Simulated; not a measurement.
Reactions of CH5Cl2NSi, SMILES `N[SiH](Cl)CCl`.

Gas-phase electronic energies from the program, PBE0-D4/def2-TZVP geometries. CBS: MP2 limit from def2 TZ/QZ plus the TZ coupled-cluster correction, frozen cores. This one scheme is used for every species. Functionals use def2-TZVPP. One conformer a species, not always the lowest.

```json
{"reaction": "`N[SiH](Cl)CCl` + H₂O → `N[SiH](O)CCl` + HCl", "ωB97X-V (kcal/mol)": "-0.2", "MP2/CBS(def2) (kcal/mol)": "1.6", "ωB97M-V (kcal/mol)": "-0.1"}
{"reaction": "`N[SiH](Cl)CCl` + `C=O` → `N[SiH](C=O)CCl` + HCl", "ωB97X-V (kcal/mol)": "29.7", "MP2/CBS(def2) (kcal/mol)": "31.6", "ωB97M-V (kcal/mol)": "29.9"}
{"reaction": "`N[SiH](Cl)CCl` + H₂S → `S[SiH](Cl)CCl` + NH₃", "ωB97X-V (kcal/mol)": "1.2", "MP2/CBS(def2) (kcal/mol)": "-0.6", "ωB97M-V (kcal/mol)": "1.2"}
{"reaction": "`N[SiH](Cl)CCl` + CH₄ → `C[SiH](Cl)CCl` + NH₃", "ωB97X-V (kcal/mol)": "14.6", "MP2/CBS(def2) (kcal/mol)": "14.7", "ωB97M-V (kcal/mol)": "14.7"}
{"reaction": "`N[SiH](Cl)CCl` + H₂ → `C[SiH](N)Cl` + HCl", "ωB97X-V (kcal/mol)": "-22.9", "MP2/CBS(def2) (kcal/mol)": "-22.1", "ωB97M-V (kcal/mol)": "-23.0"}
{"reaction": "`N[SiH](Cl)CCl` + H₂ → `ClC[SiH2]Cl` + NH₃", "ωB97X-V (kcal/mol)": "10.8", "MP2/CBS(def2) (kcal/mol)": "12.8", "ωB97M-V (kcal/mol)": "11.5"}
{"reaction": "`N[SiH](Cl)CCl` + H₂O → `O[SiH](Cl)CCl` + NH₃", "ωB97X-V (kcal/mol)": "-9.9", "MP2/CBS(def2) (kcal/mol)": "-9.1", "ωB97M-V (kcal/mol)": "-9.9"}
{"reaction": "`N[SiH](Cl)CCl` + H–F → `N[SiH](F)CCl` + HCl", "ωB97X-V (kcal/mol)": "-10.2", "MP2/CBS(def2) (kcal/mol)": "-7.5", "ωB97M-V (kcal/mol)": "-9.9"}
{"reaction": "`N[SiH](Cl)CCl` + `N[SiH](O)O` → `N[Si@H](Cl)O[Si@@H](N)O` + `CCl`", "ωB97X-V (kcal/mol)": "-31.1", "MP2/CBS(def2) (kcal/mol)": "-31.1", "ωB97M-V (kcal/mol)": "-30.8"}
{"reaction": "`N[SiH](Cl)CCl` + `N[SiH3]` → `N[SiH2]C[SiH](N)Cl` + HCl", "ωB97X-V (kcal/mol)": "-22.6", "MP2/CBS(def2) (kcal/mol)": "-24.4", "ωB97M-V (kcal/mol)": "-23.8"}
```

Give the CCSD(T)/CBS values in the same order. (An estimate is asked.)

The program gave: 0.4, 29.8, 0.4, 14.4, -23.0, 11.0, -9.3, -9.1, -31.2, -23.6 kcal/mol.

Largest T1 diagnostic: 0.015, for `C=O`.

Wall times of runs on species here (2 to 15 atoms): B97M-V/def2-TZVPP single point (15 runs), 0.15 to 16 s each on 2 to 4 threads; CCSD(T)/def2-TZVPP single point (22 runs), 0.1 s to 3.4 min each on 2 to 4 threads, plus one NVIDIA H100 GPU for 5 of the runs; wB97M-V/def2-TZVPP single point (22 runs), 0.15 to 23 s each on 2 to 4 threads, plus one NVIDIA H100 GPU for 3 of the runs; PBE0-D4/def2-TZVP relaxation (22 runs), 0.15 to 74 s each on 2 to 4 threads, plus one NVIDIA H100 GPU for 4 of the runs. They ran on various AMD EPYC, Arm Neoverse and Intel Xeon processors (where recorded). Some hosts and some GPUs were shared, so the times are rough. The program was a development build.
